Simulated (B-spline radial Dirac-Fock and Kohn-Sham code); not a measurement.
Magnetic form factor of the 5d shell of U¹⁵⁺

System: U¹⁵⁺ in the configuration [Xe] 4f14 5d9.

Input of the calculation (task.json; shells as n, l, electrons):

```json
{"items": [{
  "Z": 92,
  "q": 15,
  "cfg": [[1, 0, 2], [2, 0, 2], [2, 1, 6], [3, 0, 2], [3, 1, 6], [3, 2, 10], [4, 0, 2], [4, 1, 6], [4, 2, 10], [4, 3, 14], [5, 0, 2], [5, 1, 6], [5, 2, 9]],
  "A": 238,
  "rrms": 5.8571,
  "do": ["scatter"],
  "s": [0.0, 0.05, 0.1, 0.15, 0.2, 0.25, 0.3, 0.35, 0.4, 0.45, 0.5, 0.6, 0.7, 0.8, 0.9, 1.0, 1.1, 1.2, 1.4, 1.6, 1.8, 2.0, 2.5, 3.0, 3.5, 4.0, 5.0, 6.0],
  "pz": [0, 0.1, 0.2, 0.3, 0.4, 0.5, 0.6, 0.8, 1.0, 1.2, 1.4, 1.6, 1.8, 2.0, 2.5, 3.0, 4.0, 5.0, 7.0, 10.0, 15.0, 20.0, 30.0, 40.0, 60.0, 100.0],
  "hv_scatter": [2000, 10000, 17479.3, 20000, 50000, 100000, 200000, 1000000]
}]}
```

Launch: `python xray_run.py task.json out`

The computed values come from a radial atomic solver: Dirac-Fock densities. ⟨j_K⟩ is the integral of the 5d radial density with the spherical Bessel function j_K(4πsr), s = sin θ/λ.

| s (Å⁻¹) | ⟨j0⟩ | ⟨j2⟩ | ⟨j4⟩ |
| --- | --- | --- | --- |
| 0 | 1.0000 | 0.0000 | 0.0000 |
| 0.05 | 0.9857 | 0.0057 | 0.0000 |
| 0.1 | 0.9439 | 0.0222 | 0.0002 |
| 0.15 | 0.8776 | 0.0478 | 0.0009 |
| 0.2 | 0.7914 | 0.0799 | 0.0026 |
| 0.25 | 0.6911 | 0.1154 | 0.0058 |
| 0.3 | 0.5830 | 0.1509 | 0.0112 |
| 0.35 | 0.4732 | 0.1834 | 0.0189 |
| 0.4 | 0.3675 | 0.2102 | 0.0289 |
| 0.45 | 0.2703 | 0.2295 | 0.0411 |
| 0.5 | 0.1850 | 0.2403 | 0.0548 |
| 0.6 | 0.0574 | 0.2361 | 0.0840 |
| 0.7 | -0.0130 | 0.2037 | 0.1100 |
| 0.8 | -0.0369 | 0.1552 | 0.1271 |
| 0.9 | -0.0308 | 0.1033 | 0.1325 |
| 1 | -0.0104 | 0.0576 | 0.1264 |
| 1.1 | 0.0126 | 0.0232 | 0.1113 |
| 1.2 | 0.0313 | 0.0016 | 0.0909 |
| 1.4 | 0.0470 | -0.0107 | 0.0475 |
| 1.6 | 0.0396 | -0.0006 | 0.0153 |

Radial moments of the shell: ⟨r²⟩ = 0.7799, ⟨r⁴⟩ = 0.8706, ⟨r⁶⟩ = 1.294 in powers of bohr.
